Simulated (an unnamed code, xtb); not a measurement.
Ligand exchange: CH3Cl + Si(SiH3)F3 → SiH3Cl + Si(CH3)F3

Gas-phase species: CH3Cl (chloromethane) `CCl`, singlet; Si(SiH3)F3, singlet; SiH3Cl `[SiH3]Cl`, singlet; Si(CH3)F3 (methyltrifluorosilane), singlet. The partners trade CH3 for SiH3: Cl–CH3 and Si–SiH3 bonds give way to Cl–SiH3 and Si–CH3.

Shapes, held fixed at every level: PBE0-D4/def2-TZVP. Programs: unnamed code, xtb 6.7.1. The zero-point and thermal change to 298 K, harmonic and unscaled (PBE0-D4/def2-TZVP), is -0.9 kJ/mol.

Q: Estimate ΔH(298 K) of this reaction.

A: The highest level, CCSD(T)/CBS estimate, gives ΔH(298 K) = -188.2 kJ/mol; the levels span -199.6 to -166.5. The column of differences is taken from that level and isn't an error. No measured value is set beside it here. The CBS estimate extrapolates MP2 from def2-TZVPP and def2-QZVPP and adds CCSD(T) − MP2 in the triple-zeta set, cores frozen.

| level | kind | ΔH(298 K) (kJ/mol) | less CCSD(T)/CBS estimate |
| --- | --- | --- | --- |
| GFN0-xTB | semi-empirical | -169.4 | +18.8 |
| HF/def2-SVP | Hartree–Fock | -199.6 | -11.4 |
| PBE-D4/def2-TZVPP | GGA | -166.5 | +21.7 |
| r2SCAN-D4/def2-TZVPP | meta-GGA | -187.3 | +0.9 |
| B3LYP-D4/def2-TZVPP | global hybrid | -179.6 | +8.6 |
| B2PLYP/def2-TZVPP | double hybrid | -187.3 | +0.9 |
| MP2/def2-TZVPP | perturbation theory | -199.1 | -10.9 |
| CCSD(T)/def2-TZVPP | coupled cluster or CI | -187.4 | +0.8 |
| CCSD(T)/CBS estimate | coupled cluster or CI | -188.2 | 0.0 |

Hardware: 1 to 4 threads of various AMD EPYC, Arm Neoverse and Intel Xeon processors (where recorded). The unnamed code was a development build.
